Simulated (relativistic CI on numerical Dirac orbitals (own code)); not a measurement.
What each ingredient does to the levels of Th71+

Base calculation: Dirac-Coulomb-Breit CI, orbitals from a KLI potential per configuration, QED by a radiative potential, unscaled Slater integrals.

Configuration list (outside the closed core [Ne]): 3s2.3p6.3d, 3s2.3p5.3d2, 3s.3p6.3d2, 3s2.3p6.4s, 3s2.3p6.4p, 3s2.3p6.4d, 3s2.3p5.3d.4s, 3s2.3p6.4f, 3s2.3p5.3d.4p, 3s2.3p5.3d.4d, 3s2.3p5.3d.4f, 3s.3p6.3d.4s, 3p6.3d2.4p, 3s.3p6.3d.4p, 3s2.3p6.5s, 3s2.3p6.5p, 3s.3p6.3d.4d, 3s2.3p6.5d, 3s.3p6.3d.4f, 3s2.3p6.5f, 3s2.3p6.5g, 3p6.3d3, 3p5.3d4, 3p5.3d3.4s, 3p6.3d2.4s, 3p5.3d2.4s2, 3p6.3d2.4d, 3p5.3d3.4d, 3p5.3d2.4s.4d. Double excitations out of closed p, d and f shells are left out; levels of such configurations are missing from the list, as are those of other unlisted configurations, and high levels can miss mixing partners. These lack a partner that the ground configuration has and come out too high: 3s2.3p5.3d.4p, 3s2.3p5.3d.4f.

Variants: (1) one mean potential for all configurations. Shifts of the energy above 3s2.3p6.3d 2D_3/2, in eV, for the lowest level and the first level of each name with at least 55 % of one term (blank where a level changes its place among those of its configuration and J or its character, or is not in the variant):

```
               Level     Base   Δ(1)
   3s2.3p6.3d 2D_3/2     0.00   0.00
   3s2.3p6.3d 2D_5/2   192.49  +0.01
 3s2.3p5.3d2 4D°_1/2   334.32  -0.33
 3s2.3p5.3d2 4G°_9/2   517.94  -0.33
3s2.3p5.3d2 2H°_11/2   531.71  -0.33
 3s2.3p5.3d2 2G°_9/2   555.00  -0.33
 3s2.3p5.3d2 2F°_5/2   588.19  -0.33
 3s2.3p5.3d2 2P°_1/2   595.88  -0.34
3s2.3p5.3d2 4G°_11/2   709.35  -0.33
   3s.3p6.3d2 4F_3/2  1535.92  -0.09
   3s.3p6.3d2 4F_7/2  1724.09  -0.10
   3s.3p6.3d2 4P_3/2  1738.02  -0.10
   3s.3p6.3d2 2G_9/2  1745.29  -0.11
   3s.3p6.3d2 2F_5/2  1749.59  -0.11
   3s.3p6.3d2 2G_7/2  1756.72  -0.11
   3s.3p6.3d2 2P_1/2  1767.51  -0.10
   3s.3p6.3d2 4F_9/2  1917.86  -0.12
```

At this charge energies of transitions that change n are usually good to better than 1 %, and those within a shell (Δn = 0) to a few per cent.

Ionisation energy from the two ground configurations alone: base 8722.31 eV. The NIST ASD value (theoretical) is 8720 eV.

LS names give the leading component of a level, which can be under half, so a name can repeat, a term be missing and a line seem to break the LS rules.

Of two timed runs behind this, the shorter needed 2.7 s of wall time and the longer 3.2 s, on one thread of Arm Neoverse V2. The hosts were shared with other jobs, which can slow a run.
